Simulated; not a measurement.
C2H8NO2V, SMILES `C[O][V]([CH3])([NH2])=[O]`, relaxed with RKS PBE0-D4/def2-TZVP in the Gaussian-basis code of the program from a PBE-D4/def2-SVP geometry. The force threshold is 0.005 eV/Å; the program also tests the step.

Charge 0, multiplicity 1.

Start:

```xyz
14

C    -0.378   -0.794    2.028
O     0.185    0.345    1.434
V     0.129    0.928   -0.240
C     1.426   -0.275   -1.258
N    -1.461    0.779   -1.132
O     0.673    2.395   -0.391
H    -0.880   -1.475    1.296
H    -1.132   -0.499    2.793
H     0.416   -1.381    2.545
H     1.502    0.046   -2.316
H     2.422   -0.200   -0.775
H     1.066   -1.325   -1.210
H    -1.927    1.524   -1.659
H    -2.041   -0.069   -1.117
```

```json
{"step": "1", "energy (eV)": "-33467.5014", "largest force (eV/Å)": "0.705", "largest move (Å)": "0.000"}
{"step": "2", "energy (eV)": "-33467.5546", "largest force (eV/Å)": "0.263", "largest move (Å)": "0.029"}
{"step": "3", "energy (eV)": "-33467.5595", "largest force (eV/Å)": "0.042", "largest move (Å)": "0.012"}
{"step": "4", "energy (eV)": "-33467.5596", "largest force (eV/Å)": "0.026", "largest move (Å)": "0.004"}
{"step": "5", "energy (eV)": "-33467.5597", "largest force (eV/Å)": "0.010", "largest move (Å)": "0.010"}
{"step": "6", "energy (eV)": "-33467.5598", "largest force (eV/Å)": "0.009", "largest move (Å)": "0.006"}
{"step": "7", "energy (eV)": "-33467.5598", "largest force (eV/Å)": "0.004", "largest move (Å)": "0.011"}
```

End:

```xyz
14

C    -0.373   -0.799    2.011
O     0.184    0.341    1.421
V     0.128    0.919   -0.241
C     1.416   -0.275   -1.244
N    -1.462    0.773   -1.118
O     0.675    2.369   -0.403
H    -0.834   -1.474    1.278
H    -1.137   -0.503    2.736
H     0.411   -1.352    2.538
H     1.488    0.039   -2.286
H     2.395   -0.196   -0.766
H     1.061   -1.309   -1.193
H    -1.900    1.516   -1.642
H    -2.050   -0.049   -1.093
```

Hardware: 2 threads of an AMD EPYC 7R13 on a shared host and a share of an NVIDIA H100 80 GB. Wall time 20 s, peak host memory 0.93 GiB.
